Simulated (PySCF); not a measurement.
NICS in rings of unrelated molecules.

NICS is the negative of the GIAO shielding at a point without a nucleus: at the ring centre (0) and 1 Å above and below it (1); zz is the component along the ring normal. Level: GIAO PBE0/pcSseg-1 (PySCF, non-relativistic, gas phase) on the GFN2-xTB geometries, one conformer each. Atom numbers follow the mapped SMILES.

Question: Order these rings by mean NICS(1)zz, lowest (most negative) first (ppm).
A. ring C2–C3–P4–C5 in `[CH3:1][CH:2]1[CH2:3][PH:4][CH2:5]1`
B. ring C3–C4–C5–C6–C9–C10 in `[CH2:1]=[N:2][c:3]1[cH:4][cH:5][c:6]([O:7][CH3:8])[cH:9][cH:10]1`
C. ring C4–C5–C6–C7–P8 in `[CH3:1][CH:2]([CH3:3])[c:4]1[cH:5][cH:6][cH:7][p-:8]1` (charge -1)

Answer: C (-29.0), B (-25.9), A (7.0).

```tsv
SMILES	ring	NICS(0)	NICS(1)	NICS(1)zz	HOMA	rms pucker (Å)	ring atoms with four or more neighbours
CC(C)c1ccc[p-]1	5-membered ring with P; formal bonds all aromatic	-12.5	-11.1	-29.0	0.84	0.00	0
C=Nc1ccc(OC)cc1	6-membered carbocycle; formal bonds all aromatic	-9.2	-10.6	-25.9	0.98	0.01	0
CC1CPC1	4-membered ring with P; formal bonds all single	0.4	-0.9	7.0	–	0.14	3
```

NICS(0) gives the same order. The isotropic NICS(1) gives the same order. HOMA uses Krygowski's 1993 parameters; it is left out where a ring has a four-coordinate atom, a triple bond, no multiple bond or a kind of bond without parameters. NICS(1) and NICS(1)zz are means over the two faces.

Time and hardware: 3 timed runs behind this (PBE0/pcSseg-1 NMR shielding; inputs of 14 to 19 atoms) took 29 to 50 s of wall time each, on one thread of Arm Neoverse V1 or Arm Neoverse V2 (where recorded). Some hosts were shared with other jobs.
